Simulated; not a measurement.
Values are calculated unless marked as measured or tabulated.
Co3+, configuration [Ar] 3d6 (the NIST ground configuration). Code: a radial shooting solver on a logarithmic mesh with Libxc functionals. Model: scalar-relativistic Kohn-Sham, BP86, spin-unpolarised, spherical densities, point nucleus.

X-ray form factor f0, the Fourier transform of the density (f0(0) = 24):

| sin(theta)/lambda (1/angstrom) | f0 (electrons) |
|---|---|
| 0.05 | 23.760 |
| 0.1 | 23.070 |
| 0.15 | 22.006 |
| 0.2 | 20.675 |
| 0.25 | 19.189 |
| 0.3 | 17.650 |
| 0.4 | 14.715 |
| 0.5 | 12.248 |
| 0.6 | 10.349 |
| 0.8 | 7.980 |
| 1 | 6.744 |
| 1.25 | 5.770 |
| 1.5 | 4.931 |
| 2 | 3.422 |

Run time: the calculation behind this took 0.09 s (wall time) on one thread (processor not recorded).
